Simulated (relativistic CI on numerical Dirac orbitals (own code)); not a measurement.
**Electric-dipole transitions in Og XLI**

These numbers are calculated, not measured: Dirac-Coulomb-Breit CI, KLI orbitals optimised for each configuration, model QED (radiative potential, 1s self-energy scaled to tabulated hydrogen-like ionisation energies up to Z = 110 and extrapolated), unscaled Slater integrals (own radial code, finite nucleus).

Configurations in the expansion (outside the closed core [Kr] 4d10 4f14): 5s2.5p6.5d10, 5s2.5p6.5d9.5f, 5s2.5p6.5d9.6s, 5s2.5p6.5d9.5g, 5s2.5p5.5d10.5f, 5s2.5p6.5d9.6p, 5s2.5p5.5d10.5g, 5s.5p6.5d10.5f. Double excitations out of closed p, d and f shells are left out; levels of such configurations are missing from the list, as are those of other unlisted configurations, and high levels can miss mixing partners.

| λ vac (nm) | Lower | Upper | A (s⁻¹) | gf | Branching (%) |
| --- | --- | --- | --- | --- | --- |
| 2.2551 | 5s2.5p6.5d9.5f 3H°_5 [20] | 5s2.5p5.5d10.5f 3G_4 [77] | 1.09e+13 | 7.51e+00 | 59.4 |
| 2.2553 | 5s2.5p6.5d9.5f 3H°_4 [14] | 5s2.5p5.5d10.5f 3G_3 [74] | 1.14e+13 | 6.09e+00 | 62.0 |
| 3.1169 | 5s2.5p6.5d10 1S_0 [1] | 5s2.5p6.5d9.6p 3D°_1 [29] | 4.72e+12 | 2.06e+00 | 99.1 |
| 3.8822 | 5s2.5p6.5d10 1S_0 [1] | 5s2.5p6.5d9.5f 1P°_1 [23] | 1.38e+13 | 9.36e+00 | 100.0 |
| 4.5003 | 5s2.5p6.5d9.5f 3P°_0 [2] | 5s2.5p6.5d9.5g 3D_1 [46] | 1.65e+12 | 1.50e+00 | 33.9 |
| 4.5545 | 5s2.5p6.5d9.5f 3P°_1 [3] | 5s2.5p6.5d9.5g 3D_1 [46] | 2.28e+12 | 2.13e+00 | 46.9 |
| 4.6219 | 5s2.5p6.5d9.5f 3D°_2 [5] | 5s2.5p6.5d9.5g 3G_3 [48] | 1.20e+12 | 2.68e+00 | 31.7 |
| 4.6219 | 5s2.5p6.5d9.5f 3D°_2 [5] | 5s2.5p6.5d9.5g 3D_2 [47] | 1.57e+12 | 2.51e+00 | 43.2 |
| 4.6655 | 5s2.5p6.5d9.5f 3F°_3 [6] | 5s2.5p6.5d9.5g 3G_3 [48] | 1.48e+12 | 3.38e+00 | 39.3 |
| 4.6844 | 5s2.5p6.5d9.5f 3F°_3 [6] | 5s2.5p6.5d9.5g 1G_4 [45] | 1.05e+12 | 3.11e+00 | 40.0 |
| 4.6879 | 5s2.5p6.5d9.5f 1D°_2 [9] | 5s2.5p5.5d10.5f 1F_3 [52] | 1.66e+12 | 3.82e+00 | 40.0 |
| 4.7357 | 5s2.5p6.5d9.5f 3H°_6 [8] | 5s2.5p5.5d10.5f 3G_5 [50] | 1.14e+12 | 4.21e+00 | 37.1 |
| 4.7476 | 5s2.5p6.5d9.5f 3G°_4 [7] | 5s2.5p6.5d9.5g 1H_5 [43] | 1.37e+12 | 5.08e+00 | 72.4 |
| 4.7535 | 5s2.5p6.5d9.5f 3H°_4 [14] | 5s2.5p6.5d9.5g 3I_5 [58] | 1.82e+12 | 6.79e+00 | 97.1 |
| 4.7547 | 5s2.5p6.5d9.5f 3F°_4 [10] | 5s2.5p5.5d10.5f 3F_4 [51] | 1.33e+12 | 4.04e+00 | 35.9 |
| 4.7621 | 5s2.5p6.5d9.5f 3H°_5 [4] | 5s2.5p6.5d9.5g 3I_6 [40] | 1.78e+12 | 7.85e+00 | 96.9 |
| 4.7861 | 5s2.5p6.5d9.5f 3G°_5 [11] | 5s2.5p5.5d10.5f 3F_4 [51] | 1.20e+12 | 3.72e+00 | 32.6 |
| 4.8008 | 5s2.5p6.5d9.5f 3D°_3 [12] | 5s2.5p5.5d10.5f 1F_3 [52] | 1.48e+12 | 3.58e+00 | 35.8 |
| 4.8051 | 5s2.5p6.5d9.5f 3D°_3 [12] | 5s2.5p5.5d10.5f 3F_4 [51] | 1.00e+12 | 3.11e+00 | 27.1 |
| 4.8214 | 5s2.5p6.5d9.5f 3F°_4 [10] | 5s2.5p5.5d10.5f 3G_5 [50] | 1.01e+12 | 3.87e+00 | 32.9 |
| 4.8538 | 5s2.5p6.5d9.5f 3G°_5 [11] | 5s2.5p5.5d10.5f 3G_5 [50] | 8.03e+11 | 3.12e+00 | 26.2 |
| 4.8556 | 5s2.5p6.5d9.5g 3I_6 [40] | 5s2.5p5.5d10.5g 3H°_5 [68] | 1.98e+12 | 7.69e+00 | 44.1 |
| 4.8584 | 5s2.5p6.5d9.5g 3I_7 [41] | 5s2.5p5.5d10.5g 3H°_6 [69] | 1.96e+12 | 9.00e+00 | 45.6 |
| 4.9198 | 5s2.5p6.5d9.5f 3H°_5 [4] | 5s2.5p5.5d10.5f 3G_4 [33] | 1.25e+12 | 4.09e+00 | 83.8 |
| 4.9581 | 5s2.5p6.5d9.5f 3G°_4 [22] | 5s2.5p6.5d9.5g 3H_5 [64] | 1.62e+12 | 6.55e+00 | 88.8 |
| 4.9654 | 5s2.5p6.5d9.5f 3H°_6 [8] | 5s2.5p6.5d9.5g 3I_7 [41] | 1.64e+12 | 9.08e+00 | 100.0 |
| 4.9729 | 5s2.5p6.5d9.5f 3G°_5 [11] | 5s2.5p6.5d9.5g 3H_6 [44] | 1.51e+12 | 7.27e+00 | 88.4 |
| 4.9767 | 5s2.5p6.5d9.5f 3H°_5 [20] | 5s2.5p6.5d9.5g 3I_6 [61] | 1.67e+12 | 8.08e+00 | 99.9 |
| 5.0124 | 5s2.5p6.5d9.5f 3H°_6 [8] | 5s2.5p5.5d10.5f 3G_5 [38] | 6.56e+11 | 2.72e+00 | 57.0 |
| 6.0412 | 5s2.5p6.5d9.6s 3D_3 [15] | 5s2.5p6.5d9.6p 3F°_4 [35] | 1.28e+12 | 6.30e+00 | 100.0 |

Terms are leading LS components. Brackets give the number of a level in order of energy, since labels repeat. The list gives strong lines, with weight on those to low levels, without lines whose two gauges differ by over a factor of 2.5. Levels whose partners in the same complex of configurations lie outside the list can be far off, and so can their lines. Rates are taken at the computed energies, electric ones in the length gauge.

At this charge energies of transitions that change n are usually good to better than 1 %, and those within a shell (Δn = 0) to a few per cent.

LS names give the leading component of a level, which can be under half, so a name can repeat, a term be missing and a line seem to break the LS rules.

Time and hardware: the calculation behind this took 0.66 s of wall time on one thread of Intel Xeon Platinum 8488C (Sapphire Rapids). The host was shared, so the time is rough.
